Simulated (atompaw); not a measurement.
# How hard is this U (Z = 92) PAW (atompaw) potential?

| Item | Value |
| --- | --- |
| Element | U (Z = 92) |
| Generator | atompaw 4.2.0.5 |
| Type | PAW |
| Functional | PBEsol |
| Relativity | scalar-relativistic |
| Frozen core | [Xe] 4f14 5d10 6s2 |
| Valence charge | 12 |
| Reference configuration | 5f3 6p6 6d1 7s1 7p1 |
| Partial waves | 7s (bound): rc 3.00 bohr; 7s channel at 1.8 Ry: rc 3.00 bohr; 6p (bound): rc 3.00 bohr; 7p (bound): rc 3.00 bohr; 6d (bound): rc 3.00 bohr; 6d channel at 1.85 Ry: rc 3.00 bohr; 5f (bound): rc 3.00 bohr; 5f channel at 1.05 Ry: rc 3.00 bohr |
| Local potential | bessel scheme, radius 2.75 bohr |
| Core correction | smooth core density matched at 2.30 bohr |
| Augmentation charge | gaussian compensation charge, radius 2.75 bohr; PAW radius 3.00 bohr; waves and projectors: custom polynom vanderbiltortho |

The pseudo-atom Hamiltonian at the reference potential is diagonalised in spherical Bessel functions j_l(qr) that vanish at 20 bohr, with q² up to the cutoff. All-electron valence levels (Ry): 7s -0.3761, 6p -1.8124, 7p -0.1322, 6d -0.2513, 5f -0.3486.

Q: How do the lowest levels (Ry) of each channel move with the cutoff, and are there ghosts?

A:

```csv
cutoff (Ry),s #1,p #1,p #2,d #1,f #1,Σ f·Δε (mRy)
8,-0.3759,-1.8109,-0.1320,-0.2500,-0.2343,354.0
12,-0.3761,-1.8117,-0.1321,-0.2511,-0.3453,14.2
15,-0.3761,-1.8123,-0.1322,-0.2512,-0.3473,4.7
21,-0.3761,-1.8124,-0.1322,-0.2513,-0.3482,1.3
25,-0.3761,-1.8124,-0.1322,-0.2513,-0.3485,0.3
35,-0.3761,-1.8124,-0.1322,-0.2514,-0.3486,0.0
400,-0.3761,-1.8124,-0.1322,-0.2514,-0.3486,0.0
```

Result: ghost state, extra bound levels that the all-electron valence spectrum of the same l lacks: s at -4.9 eV (a true bound ghost makes a file unfit for plane-wave use); 10 mRy is reached at 15 Ry and 1 mRy at 25 Ry.

Cost: the atompaw run behind this took 18 s of wall time on one thread (processor not recorded).
